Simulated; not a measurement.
Values are calculated unless marked as measured or tabulated.
All-electron atom: the protactinium ion Pa9+ in [Hg] 6p2 (the NIST ground configuration).

Level of theory: Dirac Kohn-Sham, PBE, spin-unpolarised, spherical densities, finite nucleus; open shells are shared between the two j in proportion to 2j + 1; Fermi nuclear charge, rms radius 5.6995 fm (a radial shooting solver on a logarithmic mesh with Libxc functionals).

Energy parts (eV):
part                       energy
total                  -742000.63
kinetic                 902374.54
electron-nucleus      -1899073.98
Hartree                 267341.13
exchange-correlation    -12642.32

Orbitals (lengths in bohr, moments of r in powers of bohr; <r^-3> diverges for s and p1/2; r(max) is where P^2 peaks):
orbital      occ.  eigenvalue (eV)      <r^2>  <r^-3>    r(max)       <r^4>
1s1/2           2        -112751.9  0.0002703       -  0.008290   2.080e-07
2s1/2           2        -21071.61   0.003988       -   0.04938  0.00002838
2p1/2           2        -20335.30   0.002751       -   0.03532  0.00001626
2p3/2           4        -16710.31   0.003918   33960   0.04413  0.00003017
3s1/2           2        -5390.332    0.02579       -    0.1393    0.001010
3p1/2           2        -5051.287    0.02317       -    0.1290   0.0008571
3p3/2           4        -4218.534    0.02931    8382    0.1465    0.001345
3d3/2           4        -3672.144    0.02203    1490    0.1128   0.0008544
3d5/2           6        -3502.159    0.02367    1154    0.1174   0.0009728
4s1/2           2        -1453.626     0.1199       -    0.3102     0.02062
4p1/2           2        -1300.538     0.1197       -    0.3062     0.02104
4p3/2           4        -1084.522     0.1475    2198    0.3403     0.03176
4d3/2           4        -838.1002     0.1474   365.3    0.3283     0.03360
4d5/2           6        -798.2179     0.1563   275.5    0.3381     0.03768
4f5/2           6        -474.7923     0.1513   67.41    0.2885     0.04111
4f7/2           8        -464.4973     0.1558   63.18    0.2929     0.04348
5s1/2           2        -412.6718     0.5175       -    0.6467      0.3747
5p1/2           2        -353.4549     0.5624       -    0.6659      0.4496
5p3/2           4        -302.5074     0.6889   518.4    0.7367      0.6731
5d3/2           4        -214.6563     0.8605   72.19    0.7967       1.093
5d5/2           6        -206.8868     0.9102   54.04    0.8195       1.222
6s1/2           2        -152.2952      2.130       -     1.326       6.190
6p1/2    0.666667        -132.3163      2.457       -     1.417       8.290
6p3/2     1.33333        -120.0665      2.921   127.2     1.554       11.64

The highest occupied level is 6p3/2 at -120.07 eV. The electron density at the nucleus is 5.724e+06 e/bohr^3. The density falls to 0.001 e/bohr^3 at r = 2.85 bohr.

The run behind this took 0.22 s of wall time on one thread (processor not recorded).
